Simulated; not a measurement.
`[SiH3]O[CH2][ZnH]` → C• + 6 H• + O• + Si• + Zn (atom)  (atomization)

Isolated molecules relaxed with PBE0-D4/def2-TZVP; ΔE leaves out vibrations. CCSD(T)/CBS is the MP2 limit (def2-TZVPP, def2-QZVPP) plus CCSD(T) − MP2 in def2-TZVPP, frozen cores. This one scheme is used for every species, atoms too. DFT in def2-TZVPP. No spin–orbit coupling; open shells (•) take unrestricted orbitals. Spin–orbit coupling would lower the free atoms: a little for C, O, Si. Scalar relativity is left out up to krypton. Each species was taken in one conformer, which may not be the lowest.

`[SiH3]O[CH2][ZnH]`:

```xyz
10

Si    0.333    0.828    1.541
O     0.381   -0.323    0.369
C    -0.361   -0.131   -0.845
Zn   -0.058   -1.714   -1.971
H     1.187    0.348    2.653
H    -1.064    1.040    2.018
H     0.842    2.131    1.025
H    -0.032    0.789   -1.347
H    -1.428    0.003   -0.618
H     0.202   -2.970   -2.827
```

CCSD(T)/CBS gives +728.4 kcal/mol.

(1) Another level gave +718.8 kcal/mol. Which?
A. BLYP-D4/def2-TZVPP
B. PBE-QIDH/def2-TZVPP
C. revPBE-D4/def2-TZVPP
D. r2SCAN0/def2-TZVPP

Largest T1 diagnostic among the species: 0.017.

Results:

(1) D. r2SCAN0 718.8, BLYP-D4 719.8, revPBE-D4 714.1, PBE-QIDH 720.7 kcal/mol.

In def2-TZVPP, CCSD(T) changes the Hartree–Fock value by +181.6 kcal/mol (the triples alone add +9.2 kcal/mol) and MP2 by +189.8 kcal/mol; breaking electron pairs costs correlation energy, which Hartree–Fock lacks. The D4 term adds +7.2 kcal/mol with B3LYP and +3.8 kcal/mol with PBE0; it sums over pairs of atoms, weighted by their polarisabilities, and B3LYP, whose exchange is more repulsive, gets the larger term.

B3LYP here is the variant with VWN-RPA as its local correlation; programs differ in this.

For atomizations the MP2-based limit and the directly extrapolated one differ by several kJ/mol either way, and by 10 to 25 for some Ge, Se and Sn compounds, so smaller differences from it don't rank the levels.

Wall times of runs on species here (10 atoms): PBE-D4/def2-TZVPP single point, 2.2 s; revPBE-D4/def2-TZVPP single point, 2.2 s; BLYP-D4/def2-TZVPP single point, 2.3 s; PBE0-D4/def2-TZVPP single point, 2.8 s; PBE0-D4/def2-TZVP relaxation, 26 s; PBE0-D4/def2-TZVP vibrational analysis, 2.2 min. They ran on 4 threads of Arm Neoverse V2 (where recorded). Some hosts were shared, so the times are rough. The program was a development build.
